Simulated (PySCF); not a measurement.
Compound: C5H6N2.
SMILES: `Nc1cnccc1`

Torsions of this conformer, `[NH2:1][c:2]1[cH:3][cH:4][cH:5][n:6][cH:7]1`: H–N1–C2–C3 -160°, H–N1–C2–C3 -25°.

The closed-shell ground state was solved at several levels (PySCF, density fitting, gas phase, non-relativistic). Isolated species at its PBE0-D3(BJ)/def2-TZVP geometry, gas phase.

| level | basis functions | total energy (Eh) | HOMO (eV) | LUMO (eV) | gap (eV) | dipole (D) |
| --- | --- | --- | --- | --- | --- | --- |
| wB97X-D/pcSseg-2 | 336 | -303.6461 | -8.04 | 1.11 | 9.15 | 3.29 |
| KT3/pcSseg-2 | 336 | -308.5812 | -5.30 | -1.48 | 3.82 | 3.24 |
| PBE0/pcSseg-2 | 336 | -303.3991 | -6.31 | -0.65 | 5.66 | 3.31 |

Task: What might B97-2/pcSseg-2 (336 basis functions) give for the same quantities?

Result: Total energy -303.6441 Eh, HOMO -6.06 eV, LUMO -0.68 eV, gap 5.38 eV, dipole 3.29 D.

Task: Over all these levels, which gives the widest orbital gap and which the narrowest?

Result: wB97X-D/pcSseg-2 (range-separated hybrid) has the widest, 9.15 eV, and KT3/pcSseg-2 (GGA) the narrowest, 3.82 eV. From the narrowest to the widest the HOMO moves by -2.74 eV and the LUMO by +2.59 eV.

Task: In the pcSseg-2 basis, how does the gap go with the fixed share of exact exchange?

Result: KT3 (0 %) 3.82 eV; B97-2 (21 %) 5.38 eV; PBE0 (25 %) 5.66 eV. Each rise in the share widens the gap here.

Task: How far do the dipole and the HOMO energy spread over the levels?

Result: The dipole runs from 3.24 to 3.31 D (mean 3.28 D) and the HOMO from -8.04 to -5.30 eV.

The pairwise dispersion term of wB97X-D wasn't added to the energies; at a given geometry it leaves orbitals and properties as they are.

Wall time of the runs with 13 atoms in the input: B97-2/pcSseg-2 NMR shielding, 49 s; PBE0/pcSseg-2 NMR shielding, 56 s; wB97X-D/pcSseg-2 NMR shielding, 67 s; KT3/pcSseg-2 NMR shielding, 73 s. They ran on one thread of Intel Xeon Platinum 8375C. The times give a sense of scale, and aren't a controlled comparison. The hosts were shared with other jobs.
